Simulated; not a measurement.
Values are calculated unless marked as measured or tabulated.
Species: the lanthanum ion La3+. Configuration: [Kr] 4d10 5s2 5p5.5 5d0.5 (fractional occupations, a model configuration). Code: a radial shooting solver on a logarithmic mesh with Libxc functionals. Model: Dirac Kohn-Sham, HCTH/407, spin-unpolarised, spherical densities, point nucleus; open shells are shared between the two j in proportion to 2j + 1.

Radial electron density D(r) = 4 pi r^2 rho(r):

```
   r/bohr * D(r) (the largest magnitude, 97.8, reaches the edge; | marks zero)
 0.004287 |             *
 0.005718 |                   *
 0.007626 |                           *
  0.01025 |                                  *
  0.01368 |                                        *
  0.01824 |                                          *
  0.02433 |                                       *
  0.03245 |                                     *
  0.04328 |                                       *
  0.05772 |                                                *
  0.07698 |                                                      *
   0.1027 |                                                *
   0.1369 |                                       *
   0.1827 |                                           *
   0.2436 |                                             *
   0.3249 |                            *
   0.4334 |                *
    0.578 |                  *
   0.7709 |              *
    1.036 |      *
    1.382 |    *
    1.844 |  *
    2.459 |*
     3.28 *
    4.375 *
    5.835 *
```

D(r) has 4 maxima, at r = 0.0177, 0.0776, 0.218, 0.606 bohr, and minima at 0.0340, 0.144, 0.447 bohr, inside which lie 2.02, 11.17, 28.99 electrons.

Timing: the run behind this took 0.15 s (wall time) on one thread (processor not recorded).
